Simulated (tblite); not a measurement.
Torsional barriers computed with GFN2-xTB (tblite), climbing-image nudged elastic band, gas phase; electronic energies of the top image counted from the start geometry. The bands met a force threshold of 0.05 eV/Å; their tops weren't refined or checked by frequencies and can lie a kcal/mol or more above the method's true saddle points. Atom numbers follow the mapped SMILES.

Question: Rank the forward barriers of these bands, lowest first.
A. `[F:1][CH2:2][CH:3]1[CH2:4][CH2:5]1`: F1–C2–C3–C4 from -156° to -36°
B. `[CH:1]#[C:2]/[CH:3]=[CH:4]/[CH2:5][CH2:6][CH:7]=[CH2:8]`: C4–C5–C6–C7 from 66° to -179°
C. `[CH3:1][O:2][C@H:3]([CH3:4])[CH2:5][CH2:6][Cl:7]`: O2–C3–C5–C6 from -63° to 78°

Answer: A (2.0 kcal/mol), B (2.5 kcal/mol), C (4.9 kcal/mol).

| SMILES | ends of the turned bond | barrier (kcal/mol) | end above start (kcal/mol) | dihedral at top (°) | bond at start (Å) | bond at top (Å) | Eyring rate at 298 K (s⁻¹) |
| --- | --- | --- | --- | --- | --- | --- | --- |
| FCC1CC1 | sp3 C–F carbon / three-membered-ring carbon | 2.0 | 0.9 | -83 | 1.504 | 1.515 | 2 × 10^11 |
| C#C/C=C/CCC=C | allylic carbon / allylic carbon | 2.5 | 0.2 | 124 | 1.539 | 1.549 | 9 × 10^10 |
| CO[C@H](C)CCCl | sp3 carbon bound to oxygen / chain CH2 carbon | 4.9 | 3.3 | 7 | 1.533 | 1.551 | 2 × 10^9 |

Rates take the electronic barrier for the free energy of activation. GFN2-xTB barriers can miss by several kcal/mol, and conformer orders can be wrong, so the ranking may change at better levels.

Time and hardware: 3 timed runs behind this (inputs of 12 to 18 atoms) needed 1 to 14 s of wall time each, on one thread of Arm Neoverse V1 or Arm Neoverse V2 (where recorded). Some hosts were shared, so the times are rough.
